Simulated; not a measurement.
Cu(CO)(vinyl) (C3H3CuO). The state is a triplet with charge 0. Geometry r2SCAN-D4/def2-SVP; atoms count from 1.

Cartesian coordinates in Å:
```
Cu -0.179 0.027 0.733
C -1.328 -0.083 2.113
O -2.041 -0.144 3.015
C 1.281 0.228 -0.469
C 0.213 -0.083 -1.317
H 2.348 0.466 -0.514
H 0.049 -1.107 -1.696
H -0.342 0.698 -1.866
```

At PBE0-D4/def2-TZVP a singlet of charge 0 lies 2.08 eV below the triplet, each at its own geometry.

**Question.** Estimate the Mulliken populations from the PBE0/def2-TZVP orbitals of the program.

**Answer.** 
```tsv
atom	charge (e)	spin (α − β)	d electrons
Cu1	0.03	0.08	9.62
C2	0.12	0.15	–
O3	-0.06	0.10	–
C4	-0.17	1.26	–
C5	-0.39	0.29	–
H6	0.17	0.01	–
H7	0.14	0.05	–
H8	0.14	0.05	–
```
Mulliken values and Mayer orders depend strongly on the basis.

**Question.** Where does the spin sit?

**Answer.** Summed by element: Cu 0.08, C 1.69, O 0.10, H 0.12, of 2 unpaired in all. Largest on single atoms: C4 1.26, C5 0.29, C2 0.15.

**Question.** And the Mayer bond orders between bonded heavy atoms (over 0.3)?

**Answer.** Cu1–C2 0.84 (1.80 Å); Cu1–C4 0.61 (1.90 Å); Cu1–C5 0.62 (2.09 Å); C2–O3 2.30 (1.15 Å); C4–C5 1.16 (1.40 Å).
